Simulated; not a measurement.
Species: CH6O2Si, SMILES `OC[SiH2]O` with one electron removed (charge 1, multiplicity 2), formula CH₆O₂Si.

### Question
How many basis functions does frozen-core CCSD(T)/cc-pVTZ // B3LYP-D3(BJ)/def2-TZVP use, how many core orbitals are frozen, and how many electrons are correlated?

### Answer
208 basis functions and 8 frozen orbitals, which leaves 25 correlated electrons. Core time is of the order of minutes.
